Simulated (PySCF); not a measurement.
def2 core potentials replace the inner electrons of Sn.

B3LYP has the VWN-RPA correlation part, as in Gaussian. Delta-SCF ions had no search for a lower state. Excitations are Tamm–Dancoff values on a coarser integration grid. The basis has no diffuse functions, so Rydberg states are missing or too high.

Cartesian coordinates (Å):
```xyz
43

Sn     1.8406     0.1824    -0.6975
Sn    -0.9465     1.8002    -0.1314
Sn    -1.0132    -1.4350    -0.6870
O     -0.1245     0.3156    -1.2957
O      0.9950     1.5287     0.7389
H      1.0921     1.3636     1.6872
O      2.0417     1.9677    -1.8837
O      0.1159     3.0871    -1.4901
C      1.2371     2.9213    -2.0334
H      1.5615     3.7226    -2.7251
O     -1.6359    -0.0054     0.7599
H     -2.1335    -0.1235     1.5793
O     -2.6086     1.5528    -1.4851
O     -2.6570    -0.6782    -1.8657
C     -3.0533     0.5049    -2.0184
H     -3.9117     0.6409    -2.7047
O      0.8844    -1.4532     0.2747
H      1.3010    -2.1865     0.7471
O      0.0227    -2.2374    -2.4059
O      1.9891    -1.1189    -2.4149
C      1.1523    -1.9391    -2.8696
H      1.4529    -2.4747    -3.7911
C      3.8761     0.0427    -0.0924
C      3.9996    -0.6536     1.2332
F      3.5752    -1.9286     1.1526
F      5.2429    -0.6707     1.6785
F      3.2358    -0.0521     2.1642
H      4.2703     1.0650    -0.0178
H      4.4318    -0.5054    -0.8649
C     -1.7965     3.3345     1.0745
C     -1.9639     2.8812     2.4972
F     -0.7975     2.4329     3.0003
F     -2.3991     3.8477     3.2848
F     -2.8345     1.8584     2.5827
H     -2.7689     3.6141     0.6474
H     -1.1202     4.1988     1.0333
C     -1.9582    -3.2538    -0.1157
C     -1.5746    -3.6655     1.2776
F     -1.8728    -2.6988     2.1630
F     -2.1918    -4.7702     1.6595
F     -0.2499    -3.8840     1.3701
H     -1.6619    -4.0276    -0.8369
H     -3.0441    -3.1009    -0.1787
```
Charge +1, spin multiplicity 1.

Q: Predict the T1 excitation (TDA), S1 excitation (TDA), vertical electron affinity (Delta-SCF), total energy and LUMO from B3LYP-D3(BJ)/def2-SVP // PBE0-D3(BJ)/def2-SVP run with PySCF 2.14.0.

A: 
```json
{
  "T1 excitation (TDA)": "5.69 eV",
  "S1 excitation (TDA)": "6.21 eV",
  "vertical electron affinity (Delta-SCF)": "3.39 eV",
  "total_energy": "-2642.8072 Ha",
  "LUMO": "-4.84 eV"
}
```
